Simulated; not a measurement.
# Molecular dynamics of H$_{12}$O$_{4}$Si$_{5}$

input.yaml

```yaml
crystal:
  periodic: [false, false, false]
  atoms:
    - { symbol: Si, position_ang: [-0.296059, -0.269125, -0.020734] }
    - { symbol: O, position_ang: [-0.303645, -0.917767, 1.562157] }
    - { symbol: Si, position_ang: [-0.955001, 0.131033, 2.766775] }
    - { symbol: H, position_ang: [-2.380547, 0.398061, 2.563409] }
    - { symbol: H, position_ang: [-0.793015, -0.585518, 4.026792] }
    - { symbol: H, position_ang: [-0.253017, 1.412374, 2.855259] }
    - { symbol: O, position_ang: [1.278014, 0.099848, -0.54726] }
    - { symbol: Si, position_ang: [2.400844, -1.203237, -0.41193] }
    - { symbol: H, position_ang: [1.966866, -2.396772, -1.142991] }
    - { symbol: H, position_ang: [3.645531, -0.71394, -0.991155] }
    - { symbol: H, position_ang: [2.639632, -1.592914, 0.980251] }
    - { symbol: O, position_ang: [-1.147833, 1.204759, -0.069433] }
    - { symbol: Si, position_ang: [-2.579354, 1.162496, -1.032161] }
    - { symbol: H, position_ang: [-3.546209, 0.165361, -0.566086] }
    - { symbol: H, position_ang: [-3.171242, 2.486542, -0.882067] }
    - { symbol: H, position_ang: [-2.313238, 0.920527, -2.451059] }
    - { symbol: O, position_ang: [-1.033582, -1.428756, -1.036187] }
    - { symbol: Si, position_ang: [-1.664195, -2.79855, -0.194936] }
    - { symbol: H, position_ang: [-0.62928, -3.600205, 0.4602] }
    - { symbol: H, position_ang: [-2.683604, -2.448767, 0.796936] }
    - { symbol: H, position_ang: [-2.291667, -3.610849, -1.231781] }
basis:
  gaussian: { orbitals: STO-3G }
hamiltonian:
  xc: revpbe
  dispersion: d4
md:
  timestep: 0.25
  n_steps: 66
  ensemble: nvt_langevin
  temperature: 400.0
  initial_velocities: maxwell_boltzmann
  seed: 93186
  friction: 0.02
  masses: [{ species: H, mass: 2.014 }]
```

Launched with:

```bash
$ dft run input.yaml --threads 1 --pin off --max-ram 2048MiB --backend cpu --events-out ev --progress --plain --runs-dir out
```

It starts from a relaxed structure.

Output, in part (one step line in 3, the closing report, with atoms numbered from 0):

```
md step     0: t =     0.00 fs  T =   381.0 K  F+E_penalty+E_count = -47197.03703516 eV  E_kin = 1.034080 eV  (26 SCF iters)
md step     3: t =     0.75 fs  T =   342.4 K  F+E_penalty+E_count = -47197.02154178 eV  E_kin = 0.929296 eV  (22 SCF iters)
md step     6: t =     1.50 fs  T =   375.9 K  F+E_penalty+E_count = -47196.97618411 eV  E_kin = 1.020427 eV  (22 SCF iters)
md step     9: t =     2.25 fs  T =   346.3 K  F+E_penalty+E_count = -47196.90842945 eV  E_kin = 0.940031 eV  (23 SCF iters)
md step    12: t =     3.00 fs  T =   303.4 K  F+E_penalty+E_count = -47196.83546313 eV  E_kin = 0.823538 eV  (23 SCF iters)
md step    15: t =     3.75 fs  T =   285.5 K  F+E_penalty+E_count = -47196.76469309 eV  E_kin = 0.774990 eV  (22 SCF iters)
md step    18: t =     4.50 fs  T =   248.9 K  F+E_penalty+E_count = -47196.70922210 eV  E_kin = 0.675570 eV  (23 SCF iters)
md step    21: t =     5.25 fs  T =   224.0 K  F+E_penalty+E_count = -47196.66770596 eV  E_kin = 0.608022 eV  (22 SCF iters)
md step    24: t =     6.00 fs  T =   201.4 K  F+E_penalty+E_count = -47196.64097158 eV  E_kin = 0.546585 eV  (21 SCF iters)
md step    27: t =     6.75 fs  T =   182.9 K  F+E_penalty+E_count = -47196.62419121 eV  E_kin = 0.496400 eV  (22 SCF iters)
md step    30: t =     7.50 fs  T =   195.4 K  F+E_penalty+E_count = -47196.61091566 eV  E_kin = 0.530536 eV  (22 SCF iters)
md step    33: t =     8.25 fs  T =   204.3 K  F+E_penalty+E_count = -47196.59682362 eV  E_kin = 0.554506 eV  (23 SCF iters)
md step    36: t =     9.00 fs  T =   213.6 K  F+E_penalty+E_count = -47196.57962946 eV  E_kin = 0.579934 eV  (23 SCF iters)
md step    39: t =     9.75 fs  T =   212.9 K  F+E_penalty+E_count = -47196.55850362 eV  E_kin = 0.577846 eV  (22 SCF iters)
md step    42: t =    10.50 fs  T =   207.7 K  F+E_penalty+E_count = -47196.53571833 eV  E_kin = 0.563675 eV  (22 SCF iters)
md step    45: t =    11.25 fs  T =   179.0 K  F+E_penalty+E_count = -47196.50962927 eV  E_kin = 0.485940 eV  (23 SCF iters)
md step    48: t =    12.00 fs  T =   188.5 K  F+E_penalty+E_count = -47196.49639410 eV  E_kin = 0.511616 eV  (27 SCF iters)
md step    51: t =    12.75 fs  T =   217.2 K  F+E_penalty+E_count = -47196.49632847 eV  E_kin = 0.589541 eV  (22 SCF iters)
md step    54: t =    13.50 fs  T =   234.3 K  F+E_penalty+E_count = -47196.50923015 eV  E_kin = 0.635883 eV  (22 SCF iters)
md step    57: t =    14.25 fs  T =   241.3 K  F+E_penalty+E_count = -47196.52414772 eV  E_kin = 0.654936 eV  (22 SCF iters)
md step    60: t =    15.00 fs  T =   236.2 K  F+E_penalty+E_count = -47196.54530109 eV  E_kin = 0.641257 eV  (22 SCF iters)
md step    63: t =    15.75 fs  T =   255.1 K  F+E_penalty+E_count = -47196.57540743 eV  E_kin = 0.692516 eV  (23 SCF iters)
md step    66: t =    16.50 fs  T =   244.6 K  F+E_penalty+E_count = -47196.60643054 eV  E_kin = 0.663887 eV  (27 SCF iters)
Total energy: -47196.60647161 eV, -1734.4432968229 hartree
Atom 0 at    -0.277655    -0.259223    -0.038699 Å, force    -0.214584    -0.672121     1.433247 eV/Å
Atom 1 at    -0.352690    -0.942455     1.573102 Å, force    -0.434259     0.444997    -0.129758 eV/Å
Atom 2 at    -1.014663     0.144612     2.789633 Å, force     0.460561     0.548535    -0.750064 eV/Å
Atom 3 at    -2.458521     0.558238     2.778711 Å, force     0.647452    -0.559352    -0.238754 eV/Å
Atom 4 at    -0.754862    -0.556744     4.063824 Å, force    -0.011114     0.361909    -0.309424 eV/Å
Atom 5 at    -0.267879     1.430432     2.598817 Å, force    -0.301986    -0.590455     0.635658 eV/Å
Atom 6 at     1.300609     0.041996    -0.527026 Å, force     1.013008    -0.207126    -0.229322 eV/Å
Atom 7 at     2.487344    -1.243427    -0.428733 Å, force    -1.213583    -0.172792     0.707287 eV/Å
Atom 8 at     2.118667    -2.427935    -1.249684 Å, force     0.139060     0.437377     0.265687 eV/Å
Atom 9 at     3.741198    -0.694339    -0.840540 Å, force     0.508675     0.358622    -0.527380 eV/Å
Atom 10 at     2.725943    -1.670031     0.969183 Å, force    -0.292780    -0.023960    -0.343051 eV/Å
Atom 11 at    -1.160256     1.175076    -0.059757 Å, force    -1.171651     0.557041    -0.492255 eV/Å
Atom 12 at    -2.634096     1.095254    -1.052283 Å, force     1.562039    -0.692621     0.547959 eV/Å
Atom 13 at    -3.559731    -0.020840    -0.761000 Å, force     0.185403     0.355729     0.017573 eV/Å
Atom 14 at    -3.251210     2.367800    -0.873727 Å, force    -0.530777     0.643756     0.361620 eV/Å
Atom 15 at    -2.216295     1.067294    -2.434447 Å, force    -0.068641    -0.250118    -0.515916 eV/Å
Atom 16 at    -1.083224    -1.374720    -1.012913 Å, force     0.030810    -0.242041    -0.633314 eV/Å
Atom 17 at    -1.589871    -2.791756    -0.201766 Å, force    -0.108446    -0.108883     0.054112 eV/Å
Atom 18 at    -0.511879    -3.640590     0.295533 Å, force     0.122168    -0.007011     0.006331 eV/Å
Atom 19 at    -2.504027    -2.503729     0.877792 Å, force    -0.286833     0.030500     0.428192 eV/Å
Atom 20 at    -2.357424    -3.526893    -1.183119 Å, force    -0.034522    -0.211986    -0.288428 eV/Å
Dipole moment:    -0.025583    -0.112268     0.001812 e Å
```

The run went to its last step. The mean temperature of the second half is 45 % below the set value. A run of 0.017 ps of so small a system gives no equilibrium averages. Limits of this set-up: minimal basis.

The same pairs are bonded in the first frame and the last. Pairs count as bonded within 1.25 times the sum of covalent radii (0.12 Å more for H–H).

Last frame:

```xyz
21
Properties=species:S:1:pos:R:3
Si -0.278 -0.259 -0.039
O -0.353 -0.943 1.573
Si -1.015 0.145 2.790
H -2.458 0.558 2.779
H -0.755 -0.557 4.064
H -0.268 1.430 2.599
O 1.301 0.042 -0.527
Si 2.487 -1.243 -0.429
H 2.119 -2.428 -1.250
H 3.741 -0.694 -0.841
H 2.726 -1.670 0.969
O -1.160 1.175 -0.060
Si -2.634 1.095 -1.052
H -3.560 -0.021 -0.761
H -3.251 2.368 -0.874
H -2.216 1.067 -2.434
O -1.083 -1.375 -1.013
Si -1.590 -2.792 -0.202
H -0.512 -3.641 0.295
H -2.504 -2.504 0.878
H -2.357 -3.527 -1.183
```

Time of the run: 10 min on 1 thread of Arm Neoverse V2 (shared host), peak memory 0.16 GiB.
